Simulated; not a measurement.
Program: an electronic-structure code. Geometries: PBE0-D4/def2-TZVP. ΔE: electronic, gas phase. CBS: MP2 limit from def2 TZ/QZ plus the TZ coupled-cluster correction, frozen cores. This one scheme is used for every species. Functionals use def2-TZVPP. One conformer a species, not always the lowest.

Consider the formal exchange of groups at a C–C bond: `C#CCCN` + `N[SiH3]` → `NCC[SiH2]N` + acetylene.

```tsv
level	ΔE (eV)
ωB97X-V	-0.10
ωB97M-V	-0.14
```

(1) What does CCSD(T)/CBS give? (Estimate.)

Largest T1 diagnostic among the species: 0.013.

Results:

(1) The calculation gave: -0.15 eV. The listed levels differ from it by 0.05, 0.01 eV.

The D4 term adds −0.05 eV with B3LYP and −0.03 eV with PBE0; it sums over pairs of atoms, weighted by their polarisabilities, and B3LYP, whose exchange is more repulsive, gets the larger term. In def2-TZVPP, CCSD(T) changes the Hartree–Fock value by −0.14 eV (the triples alone add −0.01 eV) and MP2 changes it by −0.12 eV.

B3LYP here is the variant with VWN-RPA as its local correlation; programs differ in this.

CCSD(T)/CBS has its own doubt, a few kJ/mol and more with outer-core shells, so smaller differences from it don't rank the levels.

Wall-clock times of runs on species here (4 to 15 atoms): B97M-V/def2-TZVPP single point (2 runs), 0.85 to 2 s each; CCSD(T)/def2-TZVPP single point (4 runs), 1.1 s to 18 min each. They ran on 2 to 4 threads of various Arm Neoverse processors (where recorded). Some hosts were shared with other jobs. The program was a development build.
